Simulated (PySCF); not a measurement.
PySCF input (M06-2X/def2-TZVPD):

```python
from pyscf import gto, scf, dft

mol = gto.M(
    atom='''
    Bi   -0.25936826   -0.14047736    0.35475257
    Cl   -0.27877501    1.98066989   -0.88423080
    Cl    1.54510241   -1.29480986   -0.84779644
    ''',
    basis='def2-tzvpd',
    ecp='def2-tzvp',
    charge=1,
    spin=0,
    verbose=4,
)

mf = dft.RKS(mol, xc='m062x').density_fit(auxbasis='def2-universal-jkfit')
mf.grids.level = 4
mf.conv_tol = 1e-9
mf.max_cycle = 100
mf.max_memory = 1500
mf.kernel()
if not mf.converged:
    mf = mf.newton()
    mf.kernel(mf.make_rdm1())
mf.analyze()
```

Output:

```
ECP def2-tzvp not found for  Cl
PySCF version 2.14.0

[INPUT] verbose = 4
[INPUT] num. atoms = 3
[INPUT] num. electrons = 56
[INPUT] charge = 1
[INPUT] spin (= nelec alpha-beta = 2S) = 0
[INPUT] symmetry False subgroup None
[INPUT] Mole.unit = angstrom
[INPUT] Symbol           X                Y                Z      unit          X                Y                Z       unit  Magmom
[INPUT]  1 Bi    -0.259368260000  -0.140477360000   0.354752570000 AA   -0.490134976805  -0.265463737102   0.670385199286 Bohr   0.0
[INPUT]  2 Cl    -0.278775010000   1.980669890000  -0.884230800000 AA   -0.526808419273   3.742923635272  -1.670954042905 Bohr   0.0
[INPUT]  3 Cl     1.545102410000  -1.294809860000  -0.847796440000 AA    2.919820389305  -2.446836018786  -1.602103080981 Bohr   0.0

nuclear repulsion = 209.243640851489
number of shells = 50
number of NR pGTOs = 241
number of NR cGTOs = 148
basis = def2-tzvpd
ecp = def2-tzvp

******** <class 'pyscf.df.df_jk.DFRKS'> ********
method = DFRKS
initial guess = minao
damping factor = 0
level_shift factor = 0
DIIS = <class 'pyscf.scf.diis.CDIIS'>
diis_start_cycle = 1
diis_space = 8
diis_damp = 0
SCF conv_tol = 1e-09
SCF conv_tol_grad = None
SCF max_cycles = 100
direct_scf = False
XC library pyscf.dft.libxc version 7.1.2
    S. Lehtola, C. Steigemann, M. J. T. Oliveira, and M. A. L. Marques,  SoftwareX 7, 1–5 (2018)
XC functionals = m062x
    Y. Zhao and D. G. Truhlar,  Theor. Chem. Acc. 120, 215 (2008)
    Y. Zhao and D. G. Truhlar,  Theor. Chem. Acc. 120, 215 (2008)
radial grids:
    Treutler-Ahlrichs [JCP 102, 346 (1995); DOI:10.1063/1.469408] (M4) radial grids

becke partition: Becke, JCP 88, 2547 (1988); DOI:10.1063/1.454033
pruning grids: <function nwchem_prune>
grids dens level: 4
symmetrized grids: False
atomic radii adjust function: <function treutler_atomic_radii_adjust>
small_rho_cutoff = 0
Set gradient conv threshold to 3.16228e-05
Initial guess from minao.
tot grids = 91296
******** <class 'pyscf.df.df.DF'> ********
auxbasis = def2-universal-jkfit
init E= -1100.25914518293
  HOMO = -0.686320563246293  LUMO = -0.646365884344512  gap/eV = 1.08722
cycle= 1 E= -1133.37031645363  delta_E= -33.1  |g|= 2.42  |ddm|= 11.8
  HOMO = -0.405585680283991  LUMO = -0.161020342937527  gap/eV = 6.65496
cycle= 2 E= -1133.310002838  delta_E= 0.0603  |g|= 2.53  |ddm|= 6.19
  HOMO = -0.548658948696253  LUMO = -0.334366725922367  gap/eV = 5.83119
[...]
cycle= 12 E= -1134.67099534009  delta_E= -1.18e-10  |g|= 1.14e-05  |ddm|= 3.8e-05
  HOMO = -0.574492894986019  LUMO = -0.347215412407252  gap/eV = 6.18454
Extra cycle  E= -1134.67099534008  delta_E= 3.64e-12  |g|= 1.34e-05  |ddm|= 2.47e-05
converged SCF energy = -1134.67099534008
**** SCF Summaries ****
Total Energy =                       -1134.670995340084573
Nuclear Repulsion Energy =             209.243640851488635
One-electron Energy =                -2048.700519981517573
Two-electron Energy =                  704.785883789944251
Two-electron Coulomb Energy =          778.047268937347212
DFT Exchange-Correlation Energy =      -73.261385147402962
HOMO-LUMO gap [eV] =                     6.184535312104663
**** MO energy ****
MO #1   energy= -102.846529942267  occ= 2
MO #2   energy= -102.846528232293  occ= 2
MO #3   energy= -10.0074285621254  occ= 2
MO #4   energy= -10.0074260006476  occ= 2
MO #5   energy= -7.72783430367557  occ= 2
MO #6   energy= -7.72782943861888  occ= 2
MO #7   energy= -7.72516212795221  occ= 2
MO #8   energy= -7.72516118510416  occ= 2
MO #9   energy= -7.72400901820716  occ= 2
MO #10  energy= -7.72400484439866  occ= 2
MO #11  energy= -6.52042903674054  occ= 2
MO #12  energy= -4.22191284250381  occ= 2
MO #13  energy= -4.2122725357119   occ= 2
MO #14  energy= -4.2109555747727   occ= 2
MO #15  energy= -1.50650692037968  occ= 2
MO #16  energy= -1.5018674347171   occ= 2
MO #17  energy= -1.50111950053363  occ= 2
MO #18  energy= -1.4985117209137   occ= 2
MO #19  energy= -1.4923903370171   occ= 2
MO #20  energy= -1.12100549804001  occ= 2
MO #21  energy= -1.09349265982499  occ= 2
MO #22  energy= -0.912668486405693 occ= 2
MO #23  energy= -0.643337680502973 occ= 2
MO #24  energy= -0.621586048724308 occ= 2
MO #25  energy= -0.601779430227289 occ= 2
MO #26  energy= -0.579065943582683 occ= 2
MO #27  energy= -0.578287200972743 occ= 2
MO #28  energy= -0.574492894986019 occ= 2
MO #29  energy= -0.347215412407252 occ= 0
MO #30  energy= -0.257207256327833 occ= 0
MO #31  energy= -0.249356411383095 occ= 0
MO #32  energy= -0.149039564428734 occ= 0
MO #33  energy= -0.0928208631836882 occ= 0
MO #34  energy= -0.0871451557723023 occ= 0
MO #35  energy= -0.0799450577590629 occ= 0
MO #36  energy= -0.0788466258640878 occ= 0
MO #37  energy= -0.0776304738091868 occ= 0
MO #38  energy= -0.0773624289815895 occ= 0
MO #39  energy= -0.0670107089319152 occ= 0
MO #40  energy= -0.0561549196707102 occ= 0
MO #41  energy= -0.0343025321802398 occ= 0
MO #42  energy= -0.0333697856029128 occ= 0
MO #43  energy= -0.0114843048632629 occ= 0
MO #44  energy= 2.6845932453945e-05 occ= 0
MO #45  energy= 0.00603105921316044 occ= 0
MO #46  energy= 0.0161322836309092 occ= 0
MO #47  energy= 0.0376370542738976 occ= 0
MO #48  energy= 0.0403873942819184 occ= 0
MO #49  energy= 0.0725147643276011 occ= 0
MO #50  energy= 0.0814619113639349 occ= 0
MO #51  energy= 0.0818163418476114 occ= 0
MO #52  energy= 0.086545527296622  occ= 0
MO #53  energy= 0.100523373796082  occ= 0
MO #54  energy= 0.103936059902058  occ= 0
MO #55  energy= 0.10438080320047   occ= 0
MO #56  energy= 0.128328863136987  occ= 0
MO #57  energy= 0.145631559832862  occ= 0
MO #58  energy= 0.183103750344304  occ= 0
MO #59  energy= 0.18758086052664   occ= 0
MO #60  energy= 0.195756933413907  occ= 0
MO #61  energy= 0.196200797661699  occ= 0
MO #62  energy= 0.243962169530021  occ= 0
MO #63  energy= 0.246855018876645  occ= 0
MO #64  energy= 0.259897478686747  occ= 0
MO #65  energy= 0.330136673024535  occ= 0
MO #66  energy= 0.341398734557327  occ= 0
MO #67  energy= 0.356571975976914  occ= 0
MO #68  energy= 0.35716442184157   occ= 0
MO #69  energy= 0.389152131748861  occ= 0
MO #70  energy= 0.394001771509247  occ= 0
MO #71  energy= 0.445964180823108  occ= 0
MO #72  energy= 0.446278694779122  occ= 0
MO #73  energy= 0.45241294547459   occ= 0
MO #74  energy= 0.453944637310151  occ= 0
MO #75  energy= 0.45939721114526   occ= 0
MO #76  energy= 0.46613537406458   occ= 0
MO #77  energy= 0.496168794532154  occ= 0
MO #78  energy= 0.498081093006583  occ= 0
MO #79  energy= 0.516161962767709  occ= 0
MO #80  energy= 0.541038647826839  occ= 0
MO #81  energy= 0.551073828909776  occ= 0
MO #82  energy= 0.556123795377417  occ= 0
MO #83  energy= 0.607578312348699  occ= 0
MO #84  energy= 0.614930753444487  occ= 0
MO #85  energy= 0.623549877459894  occ= 0
MO #86  energy= 0.679715653884701  occ= 0
MO #87  energy= 0.686498862390227  occ= 0
MO #88  energy= 0.692663010874267  occ= 0
MO #89  energy= 0.743096125788324  occ= 0
MO #90  energy= 0.766916675234917  occ= 0
MO #91  energy= 1.01942854444939   occ= 0
MO #92  energy= 1.02992736978733   occ= 0
MO #93  energy= 1.03663317831304   occ= 0
MO #94  energy= 1.05108788863705   occ= 0
MO #95  energy= 1.0694747559724    occ= 0
MO #96  energy= 1.13506630574137   occ= 0
MO #97  energy= 1.14240143324649   occ= 0
MO #98  energy= 1.73454346473942   occ= 0
MO #99  energy= 1.7348744663671    occ= 0
MO #100 energy= 1.75199959476857   occ= 0
MO #101 energy= 1.75567240364596   occ= 0
MO #102 energy= 1.763220220548     occ= 0
MO #103 energy= 1.77261021225992   occ= 0
MO #104 energy= 1.78069964094241   occ= 0
MO #105 energy= 1.78331741260952   occ= 0
MO #106 energy= 1.79704115604874   occ= 0
MO #107 energy= 1.80949453928091   occ= 0
[...]
```

This state (charge 1, singlet) is run at the relaxed geometry of the species with charge 0 and multiplicity 2.
